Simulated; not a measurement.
Coupled-cluster diagnostics for AlMe2Br (C₂H₆AlBr).

Geometry of the singlet (PBE0-D4/def2-SVP):

```xyz
10

Al   -0.3327   -0.5199   -0.0366
C     0.4547    0.1687   -1.6788
H     1.5566    0.1422   -1.6191
H     0.1765    1.2249   -1.8363
H     0.1518   -0.4022   -2.5692
C    -0.1434    0.3135    1.7129
H    -0.6499    1.2943    1.7285
H     0.9176    0.5066    1.9461
H    -0.5683   -0.2966    2.5241
Br   -1.5630   -2.4313   -0.1716
```

Correlated methods freeze 16 core orbitals; core or outer-core shells of Br are correlated, in sets that lack core-valence functions.

Estimate the CCSD(T) correlation energy, the shares of MP2 and (T), T1 and the reference's ⟨S²⟩ for: charge 0, singlet, own geometry in def2-TZVP; and the rough time on 4 threads of Intel Xeon Platinum 8488C on a shared host.


```json
{"state": "charge 0, singlet, own geometry", "basis": "def2-TZVP", "correlation (eV)": "-20.691", "MP2 share (%)": "91.1", "(T) share (%)": "3.4", "T1": "0.008", "⟨S²⟩ (pure)": "0.00 (0.00)", "wall time": "33 s"}
```
Customary marks for T1 are 0.02 (closed shells), 0.045 (open shells) and about 0.05 (3d metals). T1 stays under 0.02 throughout.
